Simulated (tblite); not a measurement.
Compound: C7H7 (doublet state).
SMILES: `C#C[C@H]1[CH]CC=C1`

Calculated harmonic vibrations of the isolated species, GFN2-xTB (tblite), most abundant isotopes, no scaling. Against measured fundamentals such values can be off by several per cent, at times by over 20. Open shells enter through the occupations alone, without spin polarisation, and single modes of such species can be off by tens of per cent.

Harmonic wavenumbers (cm⁻¹): 83.9, 136.9, 237.7, 324.9, 331.4, 436.4, 479.4, 630.4, 652.8, 702.6, 739.6, 773.4, 874.8, 897.3, 926.3, 980.8, 1008.1, 1049.3, 1060.4, 1066.5, 1108.2, 1190.5, 1196.1, 1247.2, 1271.2, 1314.1, 1431.7, 1684.0, 2277.9, 2796.6, 2822.8, 2878.5, 3110.8, 3130.8, 3161.6, 3388.5.

A = 6165, B = 2068, C = 1787 MHz; mass 91.055 u (most abundant isotopes); point group C1, symmetry number 1; spin multiplicity 2.

Problem. Zero-point energy?

Solution. ½Σν̃ = 23702 cm⁻¹ = 283.53 kJ/mol.

Problem. Entropy at 500 K, 1 bar (ideal gas, RRHO, classical rotation)?

Solution. Translation 175.87, rotation 119.61, vibration 122.62, spin (R ln 2) 5.76: S = 423.9 J/(mol K).

Problem. And Cp and H(500 K) − H(0)?

Solution. Cp = 177.87 J/(mol K), of which vibrations give 144.61 (their classical limit is 36 R = 299.3); H(500 K) − H(0) = 51.28 kJ/mol without the zero-point energy, 34.65 from vibrations.

Problem. How do the functions run with temperature in this model?

Solution. 
| T (K) | S (J/(mol K)) | Cp (J/(mol K)) | H − H(0) (kJ/mol) | G − H(0) (kJ/mol) | ln q(vib) |
| --- | --- | --- | --- | --- | --- |
| 100 | 261.2 | 54.7 | 4.20 | -21.91 | 0.56 |
| 200 | 307.8 | 84.2 | 11.10 | -50.46 | 1.78 |
| 300 | 348.4 | 118.8 | 21.23 | -83.29 | 3.20 |
| 800 | 520.2 | 230.8 | 113.36 | -302.76 | 11.41 |
| 1000 | 574.2 | 253.2 | 161.87 | -412.31 | 14.59 |

q(vib) and H(0) count from the zero-point level.

Problem. Which modes carry the vibrational entropy at 500 K?

Solution. 83.9 cm⁻¹: 20.15; 136.9 cm⁻¹: 16.11; 237.7 cm⁻¹: 11.63; 324.9 cm⁻¹: 9.17; 331.4 cm⁻¹: 9.02; 436.4 cm⁻¹: 6.95 J/(mol K); the other 30 give 49.59 together.

Problem. Blend soft modes into free rotors: weight 1/[1 + (100 cm⁻¹/ν̃)⁴] for the oscillator and the rest for a rotor with moment μB/(μ + B), μ = h/(8π²ν), B = 10⁻⁴⁴ kg m². What vibrational entropy results?

Solution. 118.30 J/(mol K) in place of 122.62, which changes −T·S at 500 K by +2.16 kJ/mol.

Problem. What must be added to the electronic energy to get the Gibbs energy at 500 K and 1 bar?

Solution. ZPE + [H(500 K) − H(0)] − T·S = 283.53 + 51.28 − 211.93 = 122.88 kJ/mol.

Hindered rotation and anharmonicity are outside this model. The structure is chiral; the term R ln 2 for an equal mix with its mirror image is left out.

The run took 0.26 s wall on one thread of an Arm Neoverse V2, shared host with 96 logical CPUs at a one-minute load of 66. This covers the Hessian and the dipole derivatives.
